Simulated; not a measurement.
`CC(Br)(Br)Br`. Total charge 0; spin multiplicity 1. The geometry is a stationary point of PBE0-D4/def2-TZVP.

```xyz
8

C    -0.696    0.490    0.144
C     0.518   -0.365   -0.107
Br    2.117    0.576    0.468
Br    0.371   -2.029    0.883
Br    0.665   -0.764   -2.002
H    -0.609    1.423   -0.414
H    -1.591   -0.043   -0.181
H    -0.774    0.711    1.209
```

Q: What is the dipole moment at PBE/def2-TZVPP? (Best estimate.)

A: Computed: 1.61 D, with components (-1.30, 0.91, 0.27) D in this frame, pointing from negative to positive charge.

Q: And with r2SCAN, B3LYP, ωB97M-V? (Best estimate.)

A: Computed: r2SCAN 1.73 D, B3LYP 1.63 D, ωB97M-V 1.61 D.

Q: Give the Mulliken charges with PBE, B3LYP, ωB97M-V in def2-TZVPP. (Estimate.)

A: The calculation gave: 
| atom | PBE | B3LYP | ωB97M-V |
| --- | --- | --- | --- |
| C1 | -0.25 | -0.25 | -0.29 |
| C2 | 0.06 | 0.06 | -0.06 |
| Br3 | -0.05 | -0.05 | -0.02 |
| Br4 | -0.05 | -0.05 | -0.02 |
| Br5 | -0.05 | -0.05 | -0.02 |
| H6 | 0.11 | 0.12 | 0.14 |
| H7 | 0.11 | 0.12 | 0.14 |
| H8 | 0.11 | 0.12 | 0.14 |

B3LYP here is the variant with VWN-RPA as its local correlation; programs differ in this.

Wall times of runs on this molecule (8 atoms): PBE0-D4/def2-TZVPP single point, 13 s on 2 threads; PBE0-D4/def2-TZVP vibrational analysis, 96 s on one NVIDIA H100 GPU, with 2 threads. The processor was AMD EPYC 7R13. The hosts and some GPUs were shared with other jobs. The program was a development build.
